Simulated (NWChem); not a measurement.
System: CH$_{3}$NO$_{2}$Si; SMILES O[Si@H]1N=CO1

```xyz
8

O     -0.0312    -1.8573    -0.4369
Si     0.0261    -0.4549     0.4034
N      1.1247     0.8500    -0.0770
C      0.0329     1.4965    -0.2753
O     -1.1151     0.7878    -0.0813
H      0.1283    -1.8311    -1.3860
H     -0.0930    -0.8130     1.8278
H     -0.0824     2.5519    -0.5703
```
Atoms are numbered in this order, from 1.

Results from NWChem. Coordinates come from a PBE0/def2-SVP optimisation. Level: PBE0/def2-SVP with SMD (1 M gas to 1 M solution), gas-phase geometry. Reactions with the solvent are ignored.

```
solvent       dielectric constant  solvation free energy (kcal/mol)  cavity-dispersion-structure term (kcal/mol)  dipole in solution (D)
------------  -------------------  --------------------------------  -------------------------------------------  ----------------------
water                        78.4                              -8.8                                          2.2                    1.36
2-propanol                   19.3                              -7.9                                          1.9                    1.38
ethanol                      24.9                              -7.9                                          2.3                    1.38
acetonitrile                 35.7                              -6.9                                          0.8                    1.40
```
